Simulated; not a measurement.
Reaction (formal exchange of groups at a Ga–S bond): `[SiH3][GaH][SH]` + CH₃NH₂ → `N[CH2][GaH][SiH3]` + H₂S

Program: an electronic-structure code. Geometries: PBE0-D4/def2-TZVP. ΔE: electronic, gas phase. CBS: MP2 limit from def2 TZ/QZ plus the TZ coupled-cluster correction, frozen cores. This one scheme is used for every species. DFT in def2-TZVPP. B3LYP here is the variant with VWN-RPA as its local correlation; programs differ in this. For Ga outer-core shells are correlated without core-valence functions, which leaves a few kJ/mol of doubt a bond. Scalar relativity is left out up to krypton. Each species was taken in one conformer, which may not be the lowest.

```json
{"level": "PBE-D4", "ΔE (kJ/mol)": "129.7", "difference from CCSD(T)/CBS": "1.6"}
{"level": "r2SCAN-D4", "ΔE (kJ/mol)": "135.3", "difference from CCSD(T)/CBS": "7.2"}
{"level": "PBE0-D4", "ΔE (kJ/mol)": "132.0", "difference from CCSD(T)/CBS": "3.9"}
{"level": "B3LYP-D4", "ΔE (kJ/mol)": "131.0", "difference from CCSD(T)/CBS": "2.9"}
{"level": "ωB97X-V", "ΔE (kJ/mol)": "128.2", "difference from CCSD(T)/CBS": "0.1"}
{"level": "ωB97M-V", "ΔE (kJ/mol)": "127.7", "difference from CCSD(T)/CBS": "-0.4"}
{"level": "B2PLYP", "ΔE (kJ/mol)": "133.6", "difference from CCSD(T)/CBS": "5.5"}
{"level": "PBE", "ΔE (kJ/mol)": "132.0", "difference from CCSD(T)/CBS": "3.9"}
{"level": "r2SCAN", "ΔE (kJ/mol)": "136.2", "difference from CCSD(T)/CBS": "8.1"}
{"level": "PBE0", "ΔE (kJ/mol)": "134.0", "difference from CCSD(T)/CBS": "5.9"}
{"level": "B3LYP", "ΔE (kJ/mol)": "134.4", "difference from CCSD(T)/CBS": "6.3"}
{"level": "HF/def2-TZVPP", "ΔE (kJ/mol)": "143.0", "difference from CCSD(T)/CBS": "14.9"}
{"level": "MP2/def2-TZVPP", "ΔE (kJ/mol)": "130.1", "difference from CCSD(T)/CBS": "2.0"}
{"level": "SCS-MP2/def2-TZVPP", "ΔE (kJ/mol)": "130.0", "difference from CCSD(T)/CBS": "1.9"}
{"level": "CCSD/def2-TZVPP", "ΔE (kJ/mol)": "127.8", "difference from CCSD(T)/CBS": "-0.3"}
{"level": "CCSD(T)/def2-TZVPP", "ΔE (kJ/mol)": "127.7", "difference from CCSD(T)/CBS": "-0.4"}
{"level": "HF/def2-QZVPP", "ΔE (kJ/mol)": "142.5", "difference from CCSD(T)/CBS": "14.4"}
{"level": "MP2/def2-QZVPP", "ΔE (kJ/mol)": "130.2", "difference from CCSD(T)/CBS": "2.1"}
{"level": "SCS-MP2/def2-QZVPP", "ΔE (kJ/mol)": "130.3", "difference from CCSD(T)/CBS": "2.2"}
{"level": "HF/CBS(def2)", "ΔE (kJ/mol)": "142.4", "difference from CCSD(T)/CBS": "14.3"}
{"level": "MP2/CBS(def2)", "ΔE (kJ/mol)": "130.5", "difference from CCSD(T)/CBS": "2.4"}
{"level": "CCSD/CBS(def2)", "ΔE (kJ/mol)": "128.2", "difference from CCSD(T)/CBS": "0.1"}
{"level": "CCSD(T)/CBS", "ΔE (kJ/mol)": "128.1", "difference from CCSD(T)/CBS": "0"}
```

Largest T1 diagnostic among the species: 0.014.

The D4 term adds −3.4 kJ/mol with B3LYP and −2.0 kJ/mol with PBE0; it sums over pairs of atoms, weighted by their polarisabilities, and B3LYP, whose exchange is more repulsive, gets the larger term. In def2-TZVPP, CCSD(T) changes the Hartree–Fock value by −15.3 kJ/mol (the triples alone add −0.1 kJ/mol) and MP2 changes it by −12.9 kJ/mol.

CCSD(T)/CBS has its own doubt, a few kJ/mol and more with outer-core shells, so smaller differences from it don't rank the levels.

Wall-clock times of runs on species here (3 to 12 atoms): PBE-D4/def2-TZVPP single point (4 runs), 0.2 to 3 s each on 2 to 4 threads; B3LYP-D4/def2-TZVPP single point (4 runs), 0.25 to 6 s each on 2 to 4 threads; B97M-V/def2-TZVPP single point (3 runs), 0.55 to 9.5 s each on 2 threads; wB97M-V/def2-TZVPP single point (4 runs), 0.7 to 14 s each on 2 to 4 threads; PBE0-D4/def2-TZVP vibrational analysis (3 runs), 2.9 s to 2.4 min each on 2 threads; PBE0-D4/def2-TZVP relaxation (4 runs), 0.6 to 70 s each on 2 to 4 threads. They ran on Arm Neoverse V2 or Intel Xeon Platinum 8259CL (where recorded). Some hosts were shared with other jobs. The program was a development build.
